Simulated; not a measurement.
Species: the nitrogen ion N2+. Configuration: [He] 2s1.5 2p1 3s0.5 (fractional occupations, a model configuration).

All-electron calculation, Dirac Kohn-Sham, SOGGA, spin-unpolarised, spherical densities, point nucleus; open shells fill j = l - 1/2 first. Program: a radial shooting solver on a logarithmic mesh with Libxc functionals.

Energy parts (eV):
| part | energy |
|---|---|
| total | -1414.357 |
| kinetic | 1413.256 |
| electron-nucleus | -3153.295 |
| Hartree | 468.942 |
| exchange-correlation | -143.260 |

Orbitals (lengths in bohr, moments of r in powers of bohr):
orbital  occ.  eigenvalue (eV)    <r^2>     <r>
1s1/2       2        -429.2359  0.07131  0.2297
2s1/2     1.5         -53.2564    1.555   1.148
2p1/2       1         -41.8384    1.488   1.099
2p3/2       0         -41.8064    1.490   1.100
3s1/2     0.5         -15.0801    12.37   3.303
3p1/2       0         -12.5030    14.28   3.529
3p3/2       0         -12.4979    14.29   3.530

The highest occupied level is 3s1/2 at -15.080 eV. The configuration is held as typed, so some empty levels lie below it. Summed over all electrons, <r^2> = 10.15 bohr^2, which gives a Langevin (diamagnetic) susceptibility term of -8.04 x 10^-6 cm^3/mol. The density falls to 0.001 e/bohr^3 at r = 3.64 bohr.

Timing: the calculation behind this took 0.04 s on one thread (processor not recorded).
